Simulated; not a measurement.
Frontier orbitals of `C=C(Br)CO`.

Z-matrix (Å, degrees):
```
C
O 1 1.404
C 1 1.496 2 113.7
H 1 1.092 2 106.7 3 119.1
H 1 1.099 2 111.3 3 -123.3
H 2 0.963 1 108.0 3 58.6
Br 3 1.903 1 113.2 2 -59.3
C 3 1.320 1 126.4 2 121.5
H 8 1.082 3 122.8 1 178.2
H 8 1.085 3 119.2 1 -1.8
```

The species carries charge 0 and has multiplicity 1. Correlated methods include outer-core shells of Br, which these sets cover unevenly. Scalar relativity is left out up to krypton. The structure was optimised at the PBE0-D4/def2-TZVP level. It is one conformer, not always the lowest. Basis def2-TZVPP.

| functional | HOMO (eV) | LUMO (eV) | gap (eV) |
| --- | --- | --- | --- |
| PBE | -6.42 | -1.46 | 4.96 |
| PBE0 | -7.58 | -0.46 | 7.12 |
| LC-ωPBE | -10.26 | 1.84 | 12.10 |
| ωB97X-V | -9.88 | 1.76 | 11.64 |
| ωB97M-V | -9.77 | 1.64 | 11.41 |

Against PBE, PBE0 changes HOMO and LUMO by −1.16 and +0.99 eV, ωB97M-V by −3.34 and +3.09 eV. A gap of 4.97 eV thus becomes 11.40 eV for the same molecule, so an orbital gap means little without its functional. A positive LUMO is unbound and depends on the basis.

LC-ωPBE has ω = 0.4 bohr⁻¹.

Wall-clock times of runs on this molecule (10 atoms): LC-wPBE/def2-TZVPP single point, 2.7 s; wB97X-V/def2-TZVPP single point, 8 s; wB97M-V/def2-TZVPP single point, 13 s; PBE0-D4/def2-TZVP vibrational analysis, 2.7 min. They ran on 4 threads of Arm Neoverse V2. The hosts were shared with other jobs. The program was a development build.
